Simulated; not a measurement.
Consider the redistribution: `C=NB(F)Cl` + `[NH2][Nb]([F])([F])=[S]` → `C=NB(F)F` + `[NH2][Nb]([F])(=[S])[Cl]`.

Calculated with an electronic-structure code (gas phase, PBE0-D4/def2-TZVP geometries, no zero-point term in ΔE). CCSD(T)/CBS adds triple-zeta CCSD(T) − MP2 to the extrapolated MP2 energy (def2 sets, frozen cores). Functionals use def2-TZVPP. def2 core potentials past Kr. For Nb outer-core shells are correlated without core-valence functions, which leaves a few kJ/mol of doubt a bond. Each species was taken in one conformer, which may not be the lowest.

| level | ΔE (kJ/mol) | difference from CCSD(T)/CBS |
| --- | --- | --- |
| revPBE-D4 | -38.6 | 20.2 |
| BHLYP-D4 | -60.2 | -1.4 |
| CAM-B3LYP-D4 | -49.0 | 9.8 |
| ωB97M-V | -48.9 | 9.9 |
| PBE-QIDH | -60.0 | -1.2 |
| RPA@PBE/def2-TZVPP | -56.5 | 2.3 |
| CCSD(T)/def2-SVP | -56.6 | 2.2 |
| HF/def2-TZVPP | -65.9 | -7.1 |
| MP2/def2-TZVPP | -68.5 | -9.7 |
| SCS-MP2/def2-TZVPP | -64.9 | -6.1 |
| CCSD(T)/CBS | -58.8 | 0 |

Largest T1 diagnostic among the species: 0.023, so the coupled-cluster value is less sure than usual.

From r2SCAN to r2SCAN0 (25 % exact exchange), in def2-TZVPP and without D4, ΔE moves by −7.1 kJ/mol. Leaving LDA and LC-ωPBE aside and taking each functional with its dispersion term where it has one, the values spread over 21.6 kJ/mol, from BHLYP-D4 to revPBE-D4. LDA lies −4.6 kJ/mol from PBE without D4.

CCSD(T)/CBS has its own doubt, a few kJ/mol and more with outer-core shells, so smaller differences from it don't rank the levels.

Wall-clock times of runs on species here (7 atoms): revPBE-D4/def2-TZVPP single point (4 runs), 1.6 to 2 s each; BHLYP-D4/def2-TZVPP single point (4 runs), 2.1 to 3.1 s each; B97M-V/def2-TZVPP single point (4 runs), 7.5 to 9.5 s each; CCSD(T)/def2-TZVPP single point (4 runs), 71 s to 3.2 min each. They ran on 2 to 4 threads of various AMD EPYC and Arm Neoverse processors. The hosts were shared with other jobs. The program was a development build.
